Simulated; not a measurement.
These are the program with B3LYP-D3(BJ)/def2-TZVP // PBE0-D3(BJ)/def2-SVP values and carry that method's errors. Isolated molecules, 0 K electronic values unless said otherwise. B3LYP has the VWN-RPA correlation part, as in Gaussian.  In the def2 sets, heavy atoms carry core potentials.

Reference species (SMILES): `[Sn]([Cl])([CH3])([Cl])[Cl]` (neutral, multiplicity 1).

```yaml
HOMO–LUMO gap: 6.29 eV
LUMO: -2.54 eV
dipole_moment: 3.49 D
vertical ionisation energy (Delta-SCF): 10.78 eV
```

After one change: the HOMO–LUMO gap drops by 0.54 eV; the LUMO rises by 0.08 eV; the dipole moment goes up by 0.73 D; the vertical ionisation energy (Delta-SCF) decreases by 0.78 eV.

### Question
Which change was made? The new species is one of these.
A. `FC(F)(F)[CH2][Sn]([Cl])([Cl])[Cl]`
B. `C[CH](C)[Sn]([Cl])([Cl])[Cl]`
C. `C[C](C)(C)[Sn]([Cl])([Cl])[Cl]`
D. `F[C](F)(F)[Sn]([Cl])([Cl])[Cl]`

### Answer
B, `C[CH](C)[Sn]([Cl])([Cl])[Cl]`
